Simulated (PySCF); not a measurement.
C5H10OSi.
SMILES with atom numbers: `[SiH3:1][O:2][CH2:3][C@:4]12[CH2:5][C@H:6]1[CH2:7]2`

Probes without a nucleus sit at each ring's centroid and 1 Å off its mean plane on both sides; NICS is minus the shielding there, NICSzz its component along the normal. Level: GIAO CAM-B3LYP/pcSseg-1 (PySCF, non-relativistic, gas phase) on the PBE0-D3(BJ)/def2-SVP geometry, one conformer.

Ring bond lengths (Å): C4–C5 1.493, C5–C6 1.493, C6–C4 1.474; C4–C6 1.474, C6–C7 1.493, C7–C4 1.494.

Task: Give the NICS values of each ring in ppm.

Result: 
```json
{"ring": "C4–C5–C6", "type": "3-membered carbocycle; formal bonds all single", "NICS(0)": "-47.6", "NICS(1), two faces": "-13.5 / -7.9", "NICS(1)zz, two faces": "-20.9 / -20.9", "rms pucker (Å)": "0.00", "centre to ring atoms, mean (Å)": "0.86"}
{"ring": "C4–C6–C7", "type": "3-membered carbocycle; formal bonds all single", "NICS(0)": "-47.6", "NICS(1), two faces": "-7.9 / -13.5", "NICS(1)zz, two faces": "-20.8 / -20.8", "rms pucker (Å)": "0.00", "centre to ring atoms, mean (Å)": "0.86"}
```

Task: What can be read from them?

Result: 
- C4–C5–C6: mean NICS(1)zz -20.9 ppm, shielded. C4, C5, C6 have four or more neighbours, and the NICS criterion for π rings isn't applied. NICS(0) lies 37 ppm below the mean NICS(1).
- C4–C6–C7: mean NICS(1)zz -20.8 ppm, shielded. C4, C6, C7 have four or more neighbours; no verdict on aromaticity is drawn. NICS(0) lies 37 ppm below the mean NICS(1).

Task: At the first NICS(1) probe listed for ring C4–C5–C6, 1 Å off the ring, what do the in-plane components average?

Result: The isotropic value is a third of the trace: (3 × -13.5 − (-20.9))/2 = -9.8 ppm.

Task: Give the inner angles of the rings.

Result: 
- C4–C5–C6: C4 60.4°, C5 59.1°, C6 60.4°; sum 180.0° against 180° for a flat convex ring.
- C4–C6–C7: C4 60.4°, C6 60.4°, C7 59.1°; sum 180.0° against 180° for a flat convex ring.

Task: How shielded are the nuclei of the rings and their hydrogens (means over atoms taken as equivalent)?

Result: 
```tsv
atoms	environment	σ isotropic (ppm)	principal values of the symmetric part, first atom (ppm)
C4	sp3 carbon at a ring junction	170.6	139.5, 174.3, 198.0
C5 (×2)	three-membered-ring carbon	148.2	131.5, 142.7, 170.9
C6	sp3 carbon at a ring junction	180.3	150.8, 194.8, 195.5
H on C5 (×2)	methylene hydrogen	30.15	25.2, 26.1, 39.1
H on C5 (×2)	methylene hydrogen	30.60	25.5, 27.2, 39.1
H on C6	methine hydrogen	30.02	24.6, 26.7, 38.8
```

Task: How do the values depend on the level or the medium?

Result: 
```csv
level,"NICS(0), C4–C5–C6","mean NICS(1)zz, C4–C5–C6","NICS(0), C4–C6–C7","mean NICS(1)zz, C4–C6–C7"
"CAM-B3LYP/pcSseg-1, gas",-47.6,-20.9,-47.6,-20.8
"PBE0/pcSseg-1, gas",-47.8,-20.9,-47.7,-20.8
"PBE0/pcSseg-1, IEF-PCM tetrahydrofuran",-48.0,-21.0,-48.0,-20.9
"PBE0/pcSseg-1, IEF-PCM water",-48.1,-21.0,-48.1,-20.9
```

The geometry is the same throughout; the continuum's cavity takes Bondi-type radii × 1.2.

The values belong to the conformer `[SiH3:1][O:2][CH2:3][C@:4]12[CH2:5][C@H:6]1[CH2:7]2`: Si1–O2–C3–C4 178°, O2–C3–C4–C5 -94°.

Wall time of the runs with 17 atoms in the input: PBE0/pcSseg-1 NMR shielding (3 runs), 38 to 43 s each; CAM-B3LYP/pcSseg-1 NMR shielding, 52 s. They ran on one thread of Arm Neoverse N1. The times give a sense of scale, and aren't a controlled comparison. The hosts were shared, so the times are rough.
